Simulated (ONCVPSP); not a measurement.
# Scattering properties, ONCV potential for actinium

- Element: Ac
- Generator: ONCVPSP 4.0.1
- Type: optimised norm-conserving Vanderbilt (ONCV)
- Functional: BLYP
- Relativity: scalar-relativistic
- Frozen core: [Xe] 4f14 5d10
- Valence charge: 11
- Reference configuration: 6s2 6p6 6d1 7s2
- Partial waves: 6s+7s: rc 2.70 bohr, ncon 3, nbas 8, qcut 4.5 1/bohr, 2 projectors; 6p: rc 2.45 bohr, ncon 5, nbas 8, qcut 5.1 1/bohr, 2 projectors, debl 2.5 Ha; 6d: rc 3.15 bohr, ncon 3, nbas 6, qcut 3.2 1/bohr, 2 projectors, debl 1.4 Ha; f scattering state at 0.04 Ha: rc 3.45 bohr, ncon 3, nbas 7, qcut 3.4 1/bohr, 2 projectors, debl 2 Ha
- Local potential: polynomial inside 1.90 bohr (lpopt 5, dvloc0 4 Ha)
- Core correction: Teter function, fcfact 3, rcfact 1.15

The phase is arctan(r·R′/R) of the radial function R(r), unwrapped; energies in Ha, scanned from -3 to 5 Ha. A pole is an energy at which the radial function vanishes at the test radius. The pseudo phase is shifted by a multiple of π to meet the all-electron one at the reference energy, and phase errors are pseudo minus all-electron; the curves can meet again beyond the range given. Levels narrower than the energy grid can be missing from the lists of poles. Where the grid stepped over a known ghost or core level, its pole and its step of π were put in at the level’s energy.

Task: For each channel, where are the poles, and over which energies does the pseudopotential scatter like the atom?

Result:

| channel | radius (bohr) | reference energy (Ha) | poles, all-electron | poles, pseudo | unbroken range about the reference energy with phases within 0.05 rad | phase error 1 Ha above the reference energy (rad) |
| --- | --- | --- | --- | --- | --- | --- |
| s | 2.73 | -0.14 | -1.36, 2.28 | -1.36, 1.70, 3.99 | below 1.4 | -0.033 |
| p | 2.48 | -0.73 | -0.15, 4.65 | -0.15, 4.54 | the whole range | -0.000 |
| d | 3.19 | -0.08 | -2.93, 0.44, 3.17 | 0.44, 3.09 | -2.9 to 3.8 | -0.000 |
| f | 3.49 | 0.04 | 0.08, 1.52, 3.97 | 0.08, 1.62 | 0.0 to 0.2 | +0.234 |

Phases in the f channel:

```
E (Ha)  all-electron  pseudo
 -2.98         1.442   1.437
 -2.76         1.436   1.431
 -2.54         1.430   1.425
 -2.32         1.423   1.418
 -2.10         1.415   1.409
 -1.88         1.405   1.400
 -1.66         1.394   1.388
 -1.44         1.380   1.375
 -1.22         1.362   1.357
 -1.00         1.339   1.335
 -0.78         1.305   1.304
 -0.56         1.252   1.256
 -0.34         1.146   1.164
 -0.12         0.673   0.763
  0.10        -1.639  -1.626
  0.32        -2.085  -1.938
  0.54        -3.076  -2.285
  0.76        -4.179  -3.242
  0.98        -4.482  -4.174
  1.20        -4.608  -4.482
  1.42        -4.684  -4.625
  1.64        -4.746  -4.719
  1.86        -4.812  -4.805
  2.08        -4.910  -4.908
  2.30        -5.145  -5.080
  2.52        -6.380  -5.499
  2.74        -7.446  -6.562
  2.96        -7.651  -7.249
  3.18        -7.733  -7.483
  3.40        -7.780  -7.591
  3.62        -7.813  -7.654
  3.84        -7.840  -7.695
  4.06        -7.864  -7.725
  4.28        -7.889  -7.748
  4.50        -7.917  -7.767
  4.72        -7.954  -7.782
  4.94        -8.013  -7.796
```

Cost: the ONCVPSP run behind this took 10 s of wall time on one thread (processor not recorded).
